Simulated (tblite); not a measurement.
Species: C2H9B2NO.
SMILES with atom numbers: `[BH2:1][NH:2][BH:3][CH2:4][O:5][CH3:6]` (hydrogens: H7, H8 on B1; H9 on N2; H10 on B3; H11, H12 on C4; H13, H14, H15 on C6)

Structure used (GFN2-xTB), in Å, numbered top down from 1:
```xyz
15
C2H9B2NO angstrom
B      3.0332    0.0337    0.3729
N      1.6409    0.0120    0.1748
B      0.9038    0.2378   -0.9992
C     -0.6844    0.1470   -0.9313
O     -1.1412   -0.1670    0.3791
C     -2.5358   -0.2586    0.4708
H      3.7303    0.2680   -0.5363
H      3.4692   -0.1830    1.4388
H      1.0610   -0.1938    0.9804
H      1.4355    0.4864   -2.0097
H     -1.1405    1.0971   -1.2583
H     -1.0581   -0.6142   -1.6374
H     -3.0186    0.6890    0.1961
H     -2.7706   -0.4964    1.5073
H     -2.9291   -1.0501   -0.1812
```

Computed with GFN2-xTB (tblite): harmonic, unscaled wavenumbers at the GFN2-xTB geometry, gas phase. The method is semi-empirical: single wavenumbers can be off by several per cent or more. Modes of hydrogen on boron can be 10 to 20 % off. One conformer, not necessarily the lowest.

Harmonic wavenumbers (cm⁻¹): 80.9, 116.8, 123.6, 160.5, 233.1, 306.4, 329.5, 346.4, 577.2, 619.8, 820.7, 842.8, 864.9, 889.3, 898.2, 1006.2, 1052.2, 1104.3, 1114.9, 1136.8, 1163.5, 1202.0, 1249.5, 1264.3, 1313.2, 1410.6, 1423.1, 1472.8, 1473.3, 1496.2, 2620.4, 2654.9, 2662.8, 2808.1, 2852.5, 2880.3, 2907.2, 3018.9, 3395.3.

A = 10764, B = 1618, C = 1432 MHz; mass 85.087 u (most abundant isotopes); point group Cs, symmetry number 1.

Problem. What is the zero-point energy?

Solution. ½Σν̃ = 25947 cm⁻¹ = 74.19 kcal/mol.

Problem. What is S at 500 K and 1 bar for an ideal gas of classical rigid rotors and harmonic oscillators?

Solution. Translation 41.83, rotation 28.50, vibration 35.46: S = 105.8 cal/(mol K).

Problem. And Cp and H(500 K) − H(0)?

Solution. Cp = 44.04 cal/(mol K), of which vibrations give 36.09 (their classical limit is 39 R = 77.5); H(500 K) − H(0) = 13.25 kcal/mol without the zero-point energy, 9.27 from vibrations.

Problem. Blend soft modes into free rotors: weight 1/[1 + (100 cm⁻¹/ν̃)⁴] for the oscillator and the rest for a rotor with moment μB/(μ + B), μ = h/(8π²ν), B = 10⁻⁴⁴ kg m². What vibrational entropy results?

Solution. 33.86 cal/(mol K) in place of 35.46, which changes −T·S at 500 K by +0.80 kcal/mol.

Problem. Which modes carry the vibrational entropy at 500 K?

Solution. 80.9 cm⁻¹: 4.89; 116.8 cm⁻¹: 4.16; 123.6 cm⁻¹: 4.05; 160.5 cm⁻¹: 3.54; 233.1 cm⁻¹: 2.82; 306.4 cm⁻¹: 2.30 cal/(mol K); the other 33 give 13.70 together.

Problem. What must be added to the electronic energy to get the Gibbs energy at 500 K and 1 bar?

Solution. ZPE + [H(500 K) − H(0)] − T·S = 74.19 + 13.25 − 52.90 = 34.54 kcal/mol.

Problem. How do the functions run with temperature in this model?

Solution. 
| T (K) | S (cal/(mol K)) | Cp (cal/(mol K)) | H − H(0) (kcal/mol) | G − H(0) (kcal/mol) | ln q(vib) |
| --- | --- | --- | --- | --- | --- |
| 150 | 70.2 | 19.8 | 2.05 | -8.48 | 1.87 |
| 250 | 81.9 | 26.5 | 4.36 | -16.11 | 3.80 |
| 298.15 | 86.8 | 30.0 | 5.72 | -20.17 | 4.72 |
| 400 | 96.7 | 37.5 | 9.16 | -29.52 | 6.64 |
| 600 | 114.3 | 49.5 | 17.93 | -50.66 | 10.37 |
| 900 | 136.8 | 61.3 | 34.70 | -88.44 | 15.71 |

q(vib) and H(0) count from the zero-point level.

Hindered rotation and anharmonicity are outside this model. Other conformers, if any are populated, would add a mixing term that is left out.

The run took 0.53 s wall on an Arm Neoverse V1 with one thread, shared host with 32 logical CPUs at a one-minute load of 53. This covers the Hessian and the dipole derivatives.
